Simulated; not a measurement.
The gradient vanishes at this geometry of borazine (point group Cs).

```xyz
12

B      1.0276    -1.1672     0.1030
N      1.3874     0.2062     0.5407
B      0.4844     1.2907     0.3477
N     -0.8404     0.9580    -0.0931
B     -1.3457    -0.3745    -0.2647
N     -0.4230    -1.4410    -0.0649
H      1.3276    -1.0255    -1.1801
H      2.3188     0.3862     0.8833
H      0.7923     2.4182     0.5853
H     -1.4951     1.7177    -0.2025
H     -2.4949    -0.5729    -0.5149
H     -0.7389    -2.3959    -0.1399
```
Charge 0, spin multiplicity 3.

**Question.** Is this stationary point a minimum or a saddle point for B3LYP (VWN5)/def2-TZVP, unrestricted? Give the evidence from the Hessian.

**Answer.** Minimum. Harmonic wavenumbers (cm⁻¹): 265, 273, 405, 497, 503, 516, 610, 659, 701, 732, 820, 889, 912, 924, 933, 955, 1046, 1068, 1152, 1201, 1287, 1335, 1379, 1434, 1572, 2621, 2627, 3596, 3596, 3598. At this level the state lies 116.0 kcal/mol above the end found at multiplicity 1. At this point <S²> = 2.01.
